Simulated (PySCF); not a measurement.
Compound: C4H11NOSi.
SMILES with atom numbers: `[CH2:1]=[CH:2][CH2:3][NH:4][SiH2:5][O:6][CH3:7]` (hydrogens: H8, H9 on C1; H10 on C2; H11, H12 on C3; H13 on N4; H14, H15 on Si5; H16, H17, H18 on C7)

Geometry (GFN2-xTB, Å), atoms numbered from 1 in this order:
```xyz
18
C4H11NOSi angstrom
C     -3.470    0.553    0.606
C     -2.637    0.350   -0.396
C     -1.533   -0.665   -0.398
N     -0.276   -0.075   -0.778
Si     1.216   -0.507   -0.081
O      2.233    0.393   -0.972
C      3.605    0.488   -0.783
H     -4.254    1.290    0.558
H     -3.405   -0.017    1.518
H     -2.715    0.936   -1.303
H     -1.807   -1.483   -1.086
H     -1.414   -1.096    0.597
H     -0.293    0.342   -1.696
H      1.583   -1.932   -0.184
H      1.225   -0.128    1.337
H      4.013    1.144   -1.554
H      4.083   -0.492   -0.861
H      3.837    0.906    0.200
```

The calculation used PySCF 2.14.0, density-fitted response routines, TDDFT wB97X-D/def2-SVPD, vertical, gas phase, core orbitals frozen in the response.

Ground-to-excited transition dipoles (e·a0, same axes as the geometry; the sign carries no meaning), for the states with f of 0.002 or more among the lowest 8:

```json
{"state": "S1", "E (eV)": "6.122", "μx": "-0.206", "μy": "0.073", "μz": "0.008"}
{"state": "S2", "E (eV)": "6.304", "μx": "0.202", "μy": "-0.014", "μz": "0.007"}
{"state": "S4", "E (eV)": "7.318", "μx": "0.036", "μy": "-0.312", "μz": "-0.163"}
{"state": "S5", "E (eV)": "7.329", "μx": "-0.004", "μy": "0.158", "μz": "0.132"}
{"state": "S6", "E (eV)": "7.640", "μx": "1.058", "μy": "-0.463", "μz": "-0.868"}
{"state": "S7", "E (eV)": "7.679", "μx": "0.054", "μy": "0.069", "μz": "0.159"}
{"state": "S8", "E (eV)": "7.740", "μx": "0.834", "μy": "0.128", "μz": "-0.247"}
```

Problem. Work out the oscillator strengths.

Solution. f = (2/3) ΔE |μ|² with ΔE in hartree (27.2114 eV).

```csv
state,|μ|² (au),|μ| (D),f
S1,0.048,0.56,0.007
S2,0.041,0.51,0.006
S4,0.125,0.90,0.022
S5,0.042,0.52,0.008
S6,2.089,3.67,0.391
S7,0.033,0.46,0.006
S8,0.773,2.23,0.147
```

Problem. Which bond between heavy atoms lies closest to the direction of the S6 transition dipole?

Solution. C1–C2, at 14° from it; next C2–C3 at 41°.

Problem. What angle do the transition dipoles of S4 and S8 make?

Solution. |cos θ| = |μa·μb| / (|μa| |μb|) = 0.10, so θ ≈ 84° (taken between 0 and 90°, since the signs are arbitrary).

Problem. How is the summed strength of these states shared among x, y and z?

Solution. (2/3) Σ ΔE μα² gives 0.355 for x, 0.067 for y and 0.165 for z, 0.587 in all.

Problem. What peak molar absorption coefficient would the strongest computed level give as a lone Gaussian band 0.3 eV wide at half height?

Solution. ε(max) = 2.175×10⁸ f / FWHM, with the width in cm⁻¹. S6: 2.175×10⁸ × 0.3909 / 2420 ≈ 35000 L mol⁻¹ cm⁻¹.

One conformer stands for the species.

Timing: the TDDFT wB97X-D/def2-SVPD run behind this (18 atoms in its input) took 1.7 min on one thread of Arm Neoverse N1, with a peak memory of 1 GiB. The host was shared with other jobs.
